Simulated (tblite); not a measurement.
C6H9NO.
Atom-mapped SMILES: `[H]/[N:1]=[CH:2]\[C@H:3]1[CH2:4][CH:5]=[CH:6][O:7][CH2:8]1` (hydrogens: H9 on N1; H10 on C2; H11 on C3; H12, H13 on C4; H14 on C5; H15 on C6; H16, H17 on C8)

Structure used (GFN2-xTB), in Å, numbered top down from 1:
```xyz
17
C6H9NO angstrom
N     -2.7422   -0.7165   -0.2269
C     -1.4959   -0.6148   -0.2900
C     -0.6192    0.4194    0.3618
C      0.4590   -0.2579    1.2203
C      1.5514   -0.7911    0.3424
C      1.6957   -0.4016   -0.9170
O      0.9314    0.5265   -1.5502
C      0.0797    1.2721   -0.7099
H     -3.2067   -0.0040    0.3382
H     -0.9775   -1.3600   -0.8866
H     -1.2382    1.0824    0.9778
H      0.8667    0.4633    1.9365
H      0.0166   -1.0736    1.7987
H      2.2148   -1.5309    0.7572
H      2.4452   -0.8029   -1.5827
H     -0.6518    1.7446   -1.3716
H      0.6642    2.0570   -0.2079
```

Computed with GFN2-xTB (tblite): harmonic, unscaled wavenumbers at the GFN2-xTB geometry, gas phase. This tight-binding method is rough: wavenumbers can miss measured ones by several per cent, in bad cases by 10 to 20. One conformer, not necessarily the lowest.

Harmonic wavenumbers (cm⁻¹): 49.6, 119.2, 168.3, 274.1, 317.3, 390.9, 433.1, 496.6, 612.2, 750.8, 773.2, 825.1, 872.9, 890.5, 925.7, 952.8, 983.0, 992.2, 1079.6, 1087.4, 1100.1, 1108.6, 1151.1, 1186.7, 1225.9, 1243.6, 1251.5, 1298.2, 1312.6, 1332.1, 1340.5, 1349.9, 1463.6, 1475.0, 1721.2, 1747.7, 2875.9, 2921.6, 2930.3, 2967.5, 2969.1, 3018.3, 3085.5, 3116.0, 3292.2.

A = 3532, B = 1717, C = 1480 MHz; mass 111.068 u (most abundant isotopes); point group C1, symmetry number 1.

Question: Zero-point energy?

Answer: ½Σν̃ = 30740 cm⁻¹ = 87.89 kcal/mol.

Question: Entropy at 400 K, 1 bar (ideal gas, RRHO, classical rotation)?

Answer: Translation 41.52, rotation 28.85, vibration 26.12: S = 96.5 cal/(mol K).

Question: And Cp and H(400 K) − H(0)?

Answer: Cp = 39.69 cal/(mol K), of which vibrations give 31.75 (their classical limit is 45 R = 89.4); H(400 K) − H(0) = 8.92 kcal/mol without the zero-point energy, 5.74 from vibrations.

Question: Blend soft modes into free rotors: weight 1/[1 + (100 cm⁻¹/ν̃)⁴] for the oscillator and the rest for a rotor with moment μB/(μ + B), μ = h/(8π²ν), B = 10⁻⁴⁴ kg m². What vibrational entropy results?

Answer: 24.36 cal/(mol K) in place of 26.12, which changes −T·S at 400 K by +0.70 kcal/mol.

Question: What must be added to the electronic energy to get the Gibbs energy at 400 K and 1 bar?

Answer: ZPE + [H(400 K) − H(0)] − T·S = 87.89 + 8.92 − 38.59 = 58.22 kcal/mol.

Hindered rotation and anharmonicity are outside this model. Other conformers, if any are populated, would add a mixing term that is left out. The structure is chiral; the term R ln 2 for an equal mix with its mirror image is left out.
